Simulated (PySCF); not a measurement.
How methods differ on the ionisation energy of Pu⁵⁶⁺

Pu⁵⁶⁺ [Kr] 4d2 [4d3/2^2, M_J = 2] → Pu⁵⁷⁺ [Kr] 4d1 [4d3/2^1, M_J = 3/2], as a difference of total energies. Calculation: PySCF 2.14, in an even-tempered Gaussian basis (16 s from 9.2 bohr⁻², ratio 2.8; 14 p from 12 bohr⁻², ratio 2.8; 9 d from 12 bohr⁻², ratio 2.8; 3 f from 44 bohr⁻², ratio 3); the two-component X2C-1e Hamiltonian. Correlated levels: [Ar] 3d10 frozen; the 90 highest virtual spinors dropped. "Screened" scales the spin-orbit matrix elements by Boettger's factors to mimic the two-electron term; Breit and QED terms are absent.

| method | ionisation energy (eV) |
| --- | --- |
| GHF (spin-free) | 3412.7 |
| GMP2 (spin-free) | 3412.4 |
| GHF (screened spin-orbit) | 3450.0 |
| GMP2 (screened spin-orbit) | 3450.0 |

Breit and QED terms and the two-electron picture change are absent.

The spin-free rows relax to the high-spin LS determinant and lack the spin-orbit shift.

The labels give the starting determinants; with spin-orbit coupling the two ends relaxed to ⟨J²⟩ = 6.00, ⟨L²⟩ = 10.22, ⟨S²⟩ = 1.71 and ⟨J²⟩ = 3.75, ⟨L²⟩ = 6.24, ⟨S²⟩ = 0.99.

For comparison: 3449 ± 5 eV (theoretical estimate listed by NIST; NIST Atomic Spectra Database, ionization energies).
